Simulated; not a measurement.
A set of 12 reactions (hydrolysis), with CCSD(T)/CBS values in kJ/mol:

| reaction | ΔE |
| --- | --- |
| `C[CH2][In]([OH])[SH]` + H₂O → `[OH][In]([OH])[SH]` + `CC` | -42.0 |
| `CC(F)C(F)F` + H₂O → `CC(O)F` + `FCF` | 25.8 |
| `[CH3][Ti]([OH])([OH])[Cl]` + H₂O → `[OH][Ti]([OH])([OH])[Cl]` + CH₄ | -142.0 |
| `OCOC[SiH3]` + H₂O → `OCOCO` + SiH₄ | 36.1 |
| `[NH2][Al]([F])[SiH3]` + H₂O → `[NH2][Al]([OH])[F]` + SiH₄ | -119.7 |
| `[SiH3]C(Cl)Br` + H₂O → `OC([SiH3])Br` + HCl | 14.1 |
| `C[SiH](S)[SiH2][AlH2]` + H₂O → `C[SiH](O)S` + `[AlH2][SiH3]` | -47.9 |
| `CNC(N)=S` + H₂O → `NC(O)=S` + CH₃NH₂ | 26.0 |
| `C=C(C)C=S` + H₂O → `C=C(C)O` + `C=S` | 68.3 |
| `[F][Zr]([F])([F])[F]` + H₂O → `[OH][Zr]([F])([F])[F]` + H–F | 39.8 |
| `CBC([SiH3])Cl` + H₂O → `OC([SiH3])Cl` + `BC` | 111.8 |
| `OBS[SiH3]` + H₂O → `OBO` + `[SiH3]S` | -65.6 |

Isolated molecules relaxed with PBE0-D4/def2-TZVP; ΔE leaves out vibrations. CCSD(T)/CBS adds triple-zeta CCSD(T) − MP2 to the extrapolated MP2 energy (def2 sets, frozen cores). This one scheme is used for every species. DFT in def2-TZVPP. B3LYP here is the variant with VWN-RPA as its local correlation; programs differ in this. def2 core potentials past Kr. For Br, In, Ti, Zr outer-core shells are correlated without core-valence functions, which leaves a few kJ/mol of doubt a bond. Scalar relativity is left out up to krypton. One conformer a species, not always the lowest. Close contacts that the SMILES don't draw, and that count in the energies: Al···S 2.52 Å in `C[SiH](S)[SiH2][AlH2]`.

Q: Give the mean, mean absolute and largest difference (level minus CCSD(T)/CBS, kJ/mol) for: PBE-D4, r2SCAN-D4, PBE0-D4, B3LYP-D4, ωB97X-V, PBE, r2SCAN, PBE0, B3LYP, HF/def2-TZVPP, CCSD/def2-TZVPP, SCS-MP2/def2-QZVPP, HF/CBS(def2), MP2/CBS(def2). (Estimate.)

A: Computed: 
```json
{"level": "PBE-D4", "mean": "0.3", "mean absolute": "10.0", "largest": "25.9"}
{"level": "r2SCAN-D4", "mean": "-5.4", "mean absolute": "7.7", "largest": "-18.8"}
{"level": "PBE0-D4", "mean": "0.0", "mean absolute": "7.0", "largest": "19.5"}
{"level": "B3LYP-D4", "mean": "-6.8", "mean absolute": "7.7", "largest": "-14.6"}
{"level": "ωB97X-V", "mean": "-8.0", "mean absolute": "9.1", "largest": "-16.0"}
{"level": "PBE", "mean": "-3.8", "mean absolute": "11.4", "largest": "19.5"}
{"level": "r2SCAN", "mean": "-6.5", "mean absolute": "8.5", "largest": "-19.5"}
{"level": "PBE0", "mean": "-3.8", "mean absolute": "8.6", "largest": "13.7"}
{"level": "B3LYP", "mean": "-13.4", "mean absolute": "14.7", "largest": "-25.4"}
{"level": "HF/def2-TZVPP", "mean": "-22.8", "mean absolute": "23.4", "largest": "-59.9"}
{"level": "CCSD/def2-TZVPP", "mean": "-6.7", "mean absolute": "6.7", "largest": "-13.2"}
{"level": "SCS-MP2/def2-QZVPP", "mean": "-4.1", "mean absolute": "4.7", "largest": "-14.5"}
{"level": "HF/CBS(def2)", "mean": "-22.5", "mean absolute": "23.4", "largest": "-61.8"}
{"level": "MP2/CBS(def2)", "mean": "3.2", "mean absolute": "5.3", "largest": "12.2"}
```

The largest T1 diagnostic in the set is 0.024, for `[OH][Ti]([OH])([OH])[Cl]` (customary mark 0.02).

CCSD(T)/CBS is a level of theory with its own doubt, and the functionals carry their triple-zeta basis error, so these figures describe this set and don't rank the functionals.

Wall times of runs on species here (2 to 14 atoms): PBE-D4/def2-TZVPP single point (36 runs), 0.2 to 11 s each on 2 to 4 threads, plus one NVIDIA H100 GPU for one of the runs; B3LYP-D4/def2-TZVPP single point (36 runs), 0.25 to 9.6 s each on 2 to 4 threads, plus one NVIDIA H100 GPU for one of the runs; wB97X-V/def2-TZVPP single point (36 runs), 0.4 to 18 s each on 2 to 4 threads, plus one NVIDIA H100 GPU for one of the runs; CCSD(T)/def2-QZVPP single point (11 runs), 0.75 s to 4.8 min each on 2 threads, plus one NVIDIA H100 GPU for 3 of the runs; MP2/def2-QZVPP single point (25 runs), 4.9 to 53 s each on 2 to 4 threads, plus one NVIDIA H100 GPU for one of the runs; CCSD(T)/def2-TZVPP single point (36 runs), 0.25 s to 14 min each on 2 to 4 threads, plus one NVIDIA H100 GPU for one of the runs. They ran on various AMD EPYC, Arm Neoverse and Intel Xeon processors (where recorded). Some hosts and some GPUs were shared, and the program was a development build.
